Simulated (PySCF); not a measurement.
Identify the unknown among the candidates.

All candidates are C6H9NS.

| technique | computed result |
| --- | --- |
| Dipole | 0.73 D [wB97X-D/def2-SVPD] |
| UV, first state | lowest singlet excitation: 5.04 eV (246 nm, f = 0.000) [TDDFT wB97X-D/def2-SVPD] |
| Polarisability | 99.0 au [wB97X-D/def2-SVPD] |
| UV, strongest line | among the 6 lowest singlet transitions: S3 at 5.81 eV (214 nm, f = 0.300) [TDDFT wB97X-D/def2-SVPD] |
| Rotational structure | rotational constants A, B, C: 3.001, 1.455, 0.993 GHz [PBE0-D3(BJ)/def2-SVP] |

The electronic properties come from PySCF, for the isolated species, density fitting. Levels stand in brackets. Isolated species at its PBE0-D3(BJ)/def2-SVP geometry (one conformer only).

Question: Which candidate is it?
A. `CCCc1cncs1`
B. `C[C@@H](S)[C@@H]1C[C@@H]1C#N`
C. `C#CCN(C)C(C)=S`
D. `CSc1cccn1C`
E. `N#CC1(S)CCCC1`

Answer: D. It is `CSc1cccn1C`. Numbering: `[CH3:1][S:2][c:3]1[cH:4][cH:5][cH:6][n:7]1[CH3:8]`. Its formula, C6H9NS, gives 3 degrees of unsaturation: 1 ring and 2 π bonds in the structure found (Kekulé form). The optimised geometry has point group Cs and is an asymmetric top.

The others, at the same levels:
- `C#CCN(C)C(C)=S` fails: its computed lowest singlet excitation is 3.49 eV (355 nm, f = 0.000) (against 5.04 eV), strongest line among the 6 lowest singlet transitions is S2 at 5.09 eV (243 nm, f = 0.274) (against S3 at 5.81 eV) and static isotropic polarisability is 104.0 au (against 99.0 au).
- `N#CC1(S)CCCC1` fails: its computed lowest singlet excitation is 5.37 eV (231 nm, f = 0.001) (against 5.04 eV), strongest line among the 6 lowest singlet transitions is S5 at 7.67 eV (162 nm, f = 0.077) (against S3 at 5.81 eV) and static isotropic polarisability is 91.0 au (against 99.0 au).
- `CCCc1cncs1` fails: its computed lowest singlet excitation is 5.49 eV (226 nm, f = 0.002) (against 5.04 eV), strongest line among the 6 lowest singlet transitions is S2 at 5.60 eV (221 nm, f = 0.143) (against S3 at 5.81 eV) and static isotropic polarisability is 93.2 au (against 99.0 au).
- `C[C@@H](S)[C@@H]1C[C@@H]1C#N` fails: its computed lowest singlet excitation is 5.63 eV (220 nm, f = 0.002) (against 5.04 eV), strongest line among the 6 lowest singlet transitions is S6 at 7.67 eV (162 nm, f = 0.056) (against S3 at 5.81 eV) and static isotropic polarisability is 93.3 au (against 99.0 au).

Each candidate is one conformer, not necessarily the lowest. Dipoles, sizes and rotational constants follow the conformer. The torsions of the flexible species, by atom-mapped SMILES:
- `[CH3:1][S:2][c:3]1[cH:4][cH:5][cH:6][n:7]1[CH3:8]`: C1–S2–C3–C4 1°
- `[CH:1]#[C:2][CH2:3][N:4]([CH3:5])[C:6]([CH3:7])=[S:8]`: C2–C3–N4–C5 58°, C3–N4–C6–C7 179°
- `[CH3:1][CH2:2][CH2:3][c:4]1[cH:5][n:6][cH:7][s:8]1`: C1–C2–C3–C4 -60°, C2–C3–C4–C5 118°
- `[CH3:1][C@@H:2]([SH:3])[C@@H:4]1[CH2:5][C@@H:6]1[C:7]#[N:8]`: C1–C2–C4–C5 157°, H–S3–C2–C1 -55°

The conformers of `N#CC1(S)CCCC1` aren't listed.

Wall-clock times with 17 atoms in the input: TDDFT wB97X-D/def2-SVPD (5 runs), 29 s to 2.4 min each; PBE0-D3(BJ)/def2-SVP geometry optimisation, 2.9 min. They ran on one thread of AMD EPYC 7R13 or AMD EPYC 9R45 (where recorded). This isn't a like-for-like benchmark. Some hosts were shared with other jobs.
